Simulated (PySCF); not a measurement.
# Cost of excited-state runs on `Cn1cc[n+](C)[c-]1->[Cu][Cl]`, C₅H₈ClCuN₂

Geometry:
```csv
atom,x (Å),y (Å),z (Å)
Cu1,0.198,0.060,-2.393
C2,0.036,0.009,-0.489
N3,-0.405,0.995,0.322
C4,-0.864,2.285,-0.113
C5,-0.364,0.597,1.629
C6,0.114,-0.670,1.638
N7,0.352,-1.012,0.336
C8,0.866,-2.287,-0.082
H9,-1.909,2.430,0.166
H10,-0.263,3.075,0.341
H11,-0.770,2.339,-1.198
H12,-0.671,1.233,2.433
H13,0.300,-1.340,2.451
H14,0.952,-2.286,-1.168
H15,1.849,-2.463,0.357
H16,0.192,-3.087,0.225
Cl17,0.387,0.122,-4.455
```

PySCF with density fitting, on 1 thread of an Arm Neoverse V2, shared host. Command: `OMP_NUM_THREADS=1 python excited_run.py task.json out`

Q: How long does each of these runs take, and how much memory?
- magnetisability and related constants, HCTH407/def2-SVP (def2-TZVP on Cu); usual settings
- magnetisability and related constants, PBE0/def2-SVP (def2-TZVP on Cu); usual settings

A: 
```csv
run,level,basis functions,wall time,peak memory (GiB)
magnetisability and related constants,HCTH407/def2-SVP (def2-TZVP on Cu),201,60 s,1.2
magnetisability and related constants,PBE0/def2-SVP (def2-TZVP on Cu),201,43 s,1.3
```
Times from a shared host are rough.
